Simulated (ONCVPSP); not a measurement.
# Configuration tests for Th (ONCV)

thorium (Th), optimised norm-conserving Vanderbilt (ONCV), made with ONCVPSP 4.0.1 (Wu-Cohen, scalar-relativistic). Core [Xe] 4f14 5d10, reference 6s2 6p6 6d2 7s2. Waves: 6s+7s: rc 2.75 bohr, ncon 3, nbas 7, qcut 4.4 1/bohr, 2 projectors; 6p: rc 2.55 bohr, ncon 4, nbas 8, qcut 5.1 1/bohr, 2 projectors, debl 2.3 Ha; 6d: rc 3.10 bohr, ncon 5, nbas 9, qcut 3.5 1/bohr, 2 projectors, debl 2.7 Ha; f scattering state at 0.11 Ha: rc 2.90 bohr, ncon 4, nbas 7, qcut 4.2 1/bohr, 1 projector. Local part: polynomial inside 2.45 bohr (lpopt 1, dvloc0 0 Ha). Core correction: none.

In the f channel the program set the typed energies aside and used -0.140 Ha.

Energies are relative to the spin-unpolarised reference configuration 6s2 6p6 6d2 7s2; without spin polarisation the order of configurations can differ from experiment.

Question: Give the all-electron excitation energy and the error of the potential for: 6s2 6p6 6d2 7s1; 6s2 6p6 6d2 7s0; 6s2 6p6 6d1 7s0; 6s2 6p6 6d2 7s1.5.

Answer:

| valence configuration | charge | ΔE all-electron (eV) | error AE − PS (meV) |
| --- | --- | --- | --- |
| 6s2 6p6 6d2 7s1 | +1 | 6.935 | -4.1 |
| 6s2 6p6 6d2 7s0 | +2 | 19.111 | -17 |
| 6s2 6p6 6d1 7s0 | +3 | 37.910 | -13 |
| 6s2 6p6 6d2 7s1.5 | +0.5 | 2.836 | -1.3 |

Levels in the configuration 6s2 6p6 6d1 7s0:

| level | all-electron (eV) | pseudo (eV) |
| --- | --- | --- |
| 6s | -68.262 | -68.317 |
| 6p | -45.270 | -45.276 |
| 6d | -22.850 | -22.846 |

Time and hardware: the ONCVPSP run behind this took 6.9 s of wall time on one thread (processor not recorded).
